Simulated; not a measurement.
Coulomb parameter of the 5d shell of the iridium ion Ir3+ in the model configuration [Xe] 4f14 5d5 6s1, as a second difference U = [E(n + 1) + E(n - 1) - 2 E(n)] / (1)^2 with all orbitals relaxed. "Bare": the charge of the atom changes with n. "Screened": the 6s shell takes up the change at fixed total charge, which measures U(5d,5d) + U(6s,6s) - 2 U(5d,6s). Method: Dirac Kohn-Sham, PBEsol, spin-unpolarised, spherical densities, point nucleus; open shells are shared between the two j in proportion to 2j + 1; computed with a radial shooting solver on a logarithmic mesh with Libxc functionals. Estimate both.

Answer. U(bare) = 13.284 eV, U(screened by 6s) = 1.212 eV.

Time and hardware: 5 timed runs behind this took 0.13 to 0.14 s of wall time each (median 0.13 s), on one thread (processor not recorded).
